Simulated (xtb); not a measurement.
C$_{2}$H$_{6}$N, charge -1, singlet, at a GFN2-xTB geometry (a state made from the parent by changing its charge); GFN0-xTB (xtb).

The xtb input:
```
$ xtb mol.xyz --gfn 0 --chrg -1 --acc 0.1 --json

# file mol.xyz
9

C      1.15126027    -0.02803596     0.09348574
N     -0.03481890     0.23113525    -0.59367634
C     -1.13380050    -0.08786566     0.20421031
H      1.29868286    -1.11798318     0.42434344
H      1.28649461     0.55232835     1.07535851
H      2.01823511     0.22309803    -0.53461814
H     -1.19146085    -1.18318258     0.54500548
H     -2.06932891     0.11607341    -0.33655174
H     -1.20364910     0.48712896     1.19602055
```

The log (banner, timings and long lists left out):

```
   ID    Z sym.   atoms
    1    6 C      1, 3
    2    7 N      2
    3    1 H      4-9

           -------------------------------------------------
          |                Calculation Setup                |
           -------------------------------------------------

           -------------------------------------------------
          |                 G F N 0 - x T B                 |
           -------------------------------------------------

          ...................................................
          :                      SETUP                      :
          :.................................................:
          :  # basis functions                  24          :
          :  # atomic orbitals                  24          :
          :  # shells                           18          :
          :  # electrons                        20          :
          :  electronic temp.          300.0000000     K    :
          :  accuracy                    0.1000000          :
          :  -> integral cutoff          0.3500000E+02      :
          :  -> integral neglect         0.1000000E-08      :
          ...................................................

         :::::::::::::::::::::::::::::::::::::::::::::::::::::
         ::                     SUMMARY                     ::
         :::::::::::::::::::::::::::::::::::::::::::::::::::::
         :: total energy             -11.969136123636 Eh    ::
         :: gradient norm              0.086597454746 Eh/a0 ::
         :: HOMO-LUMO gap              6.781029738477 eV    ::
         ::.................................................::
         :: H0 energy                -10.893508971848 Eh    ::
         :: repulsion energy           0.115618765094 Eh    ::
         :: electrostat energy        -1.163810698382 Eh    ::
         :: -> Gsolv                   0.000000000000 Eh    ::
         ::    -> Gsasa                0.000000000000 Eh    ::
         ::    -> Gshift               0.000000000000 Eh    ::
         :: dispersion energy         -0.002022559953 Eh    ::
         :: short-range corr.         -0.025412658547 Eh    ::
         :: add. restraining           0.000000000000 Eh    ::
         :: total charge              -1.000000000000 e     ::
         :::::::::::::::::::::::::::::::::::::::::::::::::::::

           -------------------------------------------------
          |                Property Printout                |
[...]
        24                          0.3215408               8.7496
      -------------------------------------------------------------
                  HL-Gap            0.2491983 Eh            6.7810 eV
             Fermi-level            0.0000000 Eh            0.0000 eV

     #   Z          covCN         q      C6AA      α(0)
     1   6 C        3.719     0.291    18.257     6.175
     2   7 N        1.819    -0.952    52.723    10.798
     3   6 C        3.719     0.291    18.257     6.175
     4   1 H        0.912    -0.110     5.922     3.806
     5   1 H        0.912    -0.110     5.922     3.806
     6   1 H        0.923    -0.096     5.423     3.642
     7   1 H        0.912    -0.110     5.922     3.806
     8   1 H        0.923    -0.096     5.423     3.642
     9   1 H        0.912    -0.110     5.922     3.806

 Mol. C6AA /au·bohr⁶  :        909.605860
 Mol. C8AA /au·bohr⁸  :      16884.562615
 Mol. α(0) /au        :         45.657084

Wiberg/Mayer (AO) data.
largest (>0.10) Wiberg bond orders for each atom

 ---------------------------------------------------------------------------
     #   Z sym  total        # sym  WBO       # sym  WBO       # sym  WBO
 ---------------------------------------------------------------------------
     1   6 C    3.956 --     2 N    1.036     6 H    0.980     4 H    0.963
                             5 H    0.963
     2   7 N    2.189 --     3 C    1.036     1 C    1.036
     3   6 C    3.956 --     2 N    1.036     8 H    0.980     9 H    0.963
                             7 H    0.963
     4   1 H    0.984 --     1 C    0.963
     5   1 H    0.984 --     1 C    0.963
     6   1 H    1.002 --     1 C    0.980
     7   1 H    0.984 --     3 C    0.963
     8   1 H    1.002 --     3 C    0.980
     9   1 H    0.984 --     3 C    0.963
 ---------------------------------------------------------------------------

Topologies differ in total number of bonds
Writing topology from bond orders to xtbtopo.mol

 dipole moment from electron density (au)
     X       Y       Z
   0.0887  -0.5887   1.5122  total (Debye):    4.131

           -------------------------------------------------
          | TOTAL ENERGY              -11.969136123636 Eh   |
          | GRADIENT NORM               0.086597454746 Eh/α |
          | HOMO-LUMO GAP               6.781029738477 eV   |
           -------------------------------------------------

normal termination of xtb
```
